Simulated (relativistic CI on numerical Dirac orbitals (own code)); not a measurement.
# U LXV: computed level list

Calculated at this level of theory: Dirac-Coulomb-Breit CI, orbitals from a KLI potential per configuration, a model potential for QED, unscaled Slater integrals (own radial code, finite nucleus).

CI space (outside the closed core [Ne]): 3s2.3p6.3d10, 3s2.3p6.3d9.4s, 3s2.3p6.3d9.4p, 3s2.3p6.3d9.4d, 3s2.3p5.3d10.4s, 3s2.3p6.3d9.4f, 3s2.3p5.3d10.4p, 3s2.3p6.3d8.4s2, 3s2.3p5.3d10.4d, 3s2.3p6.3d8.4s.4p, 3s.3p6.3d10.4s, 3s2.3p6.3d9.5s, 3s2.3p5.3d10.4f, 3s2.3p6.3d8.4s.4d, 3s2.3p6.3d8.4p2, 3s2.3p6.3d9.5p, 3s2.3p5.3d9.4s2, 3s2.3p6.3d8.4p.4d, 3s2.3p6.3d9.5d, 3s.3p6.3d10.4p, 3s2.3p5.3d9.4s.4p, 3s2.3p6.3d9.5f, 3s2.3p6.3d9.5g, 3s2.3p6.3d8.4d2, 3s.3p6.3d10.4d, 3s2.3p5.3d9.4s.4d, 3s2.3p5.3d9.4p2, 3s2.3p4.3d10.4s2, 3s.3p6.3d9.4s2, 3s2.3p5.3d10.5s, 3s2.3p6.3d9.6s, 3s.3p6.3d10.4f, 3s2.3p5.3d9.4p.4d, 3s2.3p6.3d9.6p, 3s2.3p5.3d10.5p, 3s2.3p6.3d9.6d. Levels of other configurations are missing.

```tsv
No.	Configuration	Term	J	E (eV)	%	Next component (%)
1	3s2.3p6.3d10	1S	0	0.00	100	
2	3s2.3p6.3d9.4s	3D	3	2691.12	100	
3	3s2.3p6.3d9.4s	1D	2	2693.82	59	41 3D
4	3s2.3p6.3d9.4p	3P°	2	2835.61	50	34 3D°
5	3s2.3p6.3d9.4p	3F°	3	2836.90	45	33 1F°
6	3s2.3p6.3d9.4s	3D	1	2880.35	100	
7	3s2.3p6.3d9.4s	3D	2	2881.90	59	41 1D
8	3s2.3p6.3d9.4p	3F°	2	3024.45	76	19 1D°
9	3s2.3p6.3d9.4p	3D°	1	3029.61	50	32 1P°
10	3s2.3p6.3d9.4p	3F°	4	3163.13	100	
11	3s2.3p6.3d9.4p	1D°	2	3165.51	48	40 3P°
12	3s2.3p6.3d9.4p	1P°	1	3167.09	60	31 3P°
13	3s2.3p6.3d9.4p	3D°	3	3170.26	71	26 1F°
14	3s2.3p6.3d9.4p	3P°	0	3348.32	100	
15	3s2.3p6.3d9.4p	3P°	1	3353.49	49	42 3D°
16	3s2.3p6.3d9.4p	3F°	3	3354.30	53	40 1F°
17	3s2.3p6.3d9.4p	3D°	2	3357.42	53	21 1D°
18	3s2.3p6.3d9.4d	3P	1	3364.11	47	38 3S
19	3s2.3p6.3d9.4d	3G	4	3370.90	51	40 1G
20	3s2.3p6.3d9.4d	3D	2	3372.89	50	28 3P
21	3s2.3p6.3d9.4d	3F	3	3376.43	49	23 1F
22	3s2.3p5.3d10.4s	3P°	2	3402.61	98	1 3s2.3p6.3d9.4p 3D°
23	3s2.3p5.3d10.4s	1P°	1	3407.25	65	33 3P°
24	3s2.3p6.3d9.4d	1P	1	3434.26	57	25 3S
25	3s2.3p6.3d9.4d	3G	5	3436.59	100	
26	3s2.3p6.3d9.4d	3D	3	3442.34	61	36 1F
27	3s2.3p6.3d9.4d	1D	2	3444.12	48	43 3P
28	3s2.3p6.3d9.4d	3F	4	3444.89	81	19 1G
29	3s2.3p6.3d9.4d	3P	0	3475.50	73	26 1S
30	3s2.3p5.3d10.4p	3P	1	3546.09	43	28 3S
31	3s2.3p5.3d10.4p	3D	2	3547.18	48	32 1D
32	3s2.3p6.3d9.4d	3G	3	3559.18	83	16 1F
33	3s2.3p6.3d9.4d	3D	1	3560.60	48	33 1P
34	3s2.3p6.3d9.4d	3F	2	3568.41	62	29 1D
35	3s2.3p6.3d9.4d	1S	0	3609.84	72	26 3P
36	3s2.3p6.3d9.4d	3P	1	3624.22	51	29 3S
37	3s2.3p6.3d9.4d	3G	4	3627.98	49	40 1G
38	3s2.3p6.3d9.4d	3D	2	3630.79	50	24 3P
39	3s2.3p6.3d9.4d	3F	3	3633.22	51	25 1F
40	3s2.3p6.3d9.4f	3P°	0	3642.20	100	
41	3s2.3p6.3d9.4f	3P°	1	3647.16	69	31 3D°
42	3s2.3p6.3d9.4f	3H°	5	3651.68	52	44 1H°
43	3s2.3p6.3d9.4f	3D°	2	3654.16	55	25 3F°
44	3s2.3p6.3d9.4f	3F°	3	3658.27	55	18 3D°
45	3s2.3p6.3d9.4f	3G°	4	3659.40	51	26 1G°
46	3s2.3p6.3d9.4f	3H°	6	3669.98	100	
47	3s2.3p6.3d9.4f	1D°	2	3672.11	55	28 3P°
48	3s2.3p6.3d9.4f	3F°	4	3678.43	64	33 1G°
49	3s2.3p6.3d9.4f	3G°	5	3680.57	83	16 1H°
50	3s2.3p6.3d9.4f	1F°	3	3681.44	48	43 3D°
51	3s2.3p6.3d9.4f	3D°	1	3706.62	41	39 1P°
52	3s2.3p6.3d9.4f	3H°	4	3840.45	85	13 1G°
53	3s2.3p6.3d9.4f	3F°	2	3843.94	49	38 1D°
54	3s2.3p6.3d9.4f	3G°	3	3851.04	70	25 1F°
55	3s2.3p6.3d9.4f	3P°	2	3858.95	46	40 3D°
56	3s2.3p6.3d9.4f	3H°	5	3862.92	47	41 1H°
57	3s2.3p6.3d9.4f	3F°	3	3867.55	41	36 3D°
58	3s2.3p6.3d9.4f	3G°	4	3869.37	46	28 1G°
59	3s2.3p5.3d10.4p	3D	3	3873.61	100	
60	3s2.3p5.3d10.4p	1P	1	3873.89	56	36 3S
61	3s2.3p6.3d9.4f	1P°	1	3874.77	61	28 3D°
62	3s2.3p5.3d10.4p	3P	2	3880.80	67	33 1D
63	3s2.3p5.3d10.4p	1S	0	3908.16	62	36 3P
64	3s2.3p5.3d10.4d	3P°	0	4075.82	100	
65	3s2.3p5.3d10.4d	3P°	1	4081.83	59	36 3D°
66	3s2.3p5.3d10.4d	3F°	3	4082.62	53	41 1F°
67	3s2.3p5.3d10.4d	3D°	2	4087.23	54	18 3F°
68	3s2.3p5.3d10.4d	3F°	4	4148.63	100	
69	3s2.3p5.3d10.4d	1D°	2	4151.69	48	41 3P°
70	3s2.3p5.3d10.4d	1P°	1	4151.75	62	24 3P°
```

Energies count from the lowest computed level; ° marks odd parity.

The mean weight of the leading LS term, summed over parents, in these 70 levels is 64 %, and that of the leading jj configuration (from the same eigenvectors) 98 %, so the LS labels are nominal.

At this charge energies of transitions that change n are usually good to better than 1 %, and those within a shell (Δn = 0) to a few per cent.

LS names give the leading component of a level, which can be under half, so a name can repeat, a term be missing and a line seem to break the LS rules.

The run behind this took 3.6 s of wall time on one thread (processor not recorded).
